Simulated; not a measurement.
`CCCCCCS` + NH₃ → `CCCCCCN` + H₂S  (substitution at a C–S bond)

Computed with an electronic-structure code on PBE0-D4/def2-TZVP structures; ΔE is electronic, products minus reactants. CCSD(T)/CBS is the MP2 limit (def2-TZVPP, def2-QZVPP) plus CCSD(T) − MP2 in def2-TZVPP, frozen cores. This one scheme is used for every species. DFT in def2-TZVPP. B3LYP here is the variant with VWN-RPA as its local correlation; programs differ in this. HSE06 is defined as in plane-wave codes. One conformer a species, not always the lowest.

**Question.** Is it downhill or uphill in electronic energy at CCSD(T)/CBS, and by how much? (An estimate is asked.)

**Answer.** Computed: Uphill: ΔE = +28.8 kJ/mol.

**Question.** What do these levels give: BLYP-D4, B3LYP-D4, ωB97X-V, HSE06, CAM-B3LYP, CCSD(T)/def2-TZVPP? (Best estimate.)

**Answer.** Computed: BLYP-D4 26.9, B3LYP-D4 25.8, ωB97X-V 24.1, HSE06 25.2, CAM-B3LYP 20.1, CCSD(T)/def2-TZVPP 24.8 kJ/mol.

Largest T1 diagnostic among the species: 0.009.

Leaving LDA and LC-ωPBE aside and taking each functional with its dispersion term where it has one, the values, not all of them listed here, spread over 6.3 kJ/mol, from CAM-B3LYP-D4 to revPBE-D4. LDA lies −4.0 kJ/mol from PBE without D4. In def2-TZVPP, CCSD(T) changes the Hartree–Fock value by +7.1 kJ/mol (the triples alone add +2.0 kJ/mol) and MP2 changes it by +13.3 kJ/mol. At CCSD(T), def2-SVP lies −18.8 kJ/mol from the extrapolated value and def2-TZVPP −4.0 kJ/mol.

Wall times of runs on species here (3 to 22 atoms): revPBE-D4/def2-TZVPP single point (4 runs), 0.15 to 10 s each on 2 threads, plus one NVIDIA H100 GPU for 2 of the runs; CCSD(T)/def2-TZVPP single point (4 runs), 0.3 to 28 s each on 2 threads, plus one NVIDIA H100 GPU for 2 of the runs. The processor was AMD EPYC 7R13 (where recorded). Some hosts and some GPUs were shared with other jobs. The program was a development build.
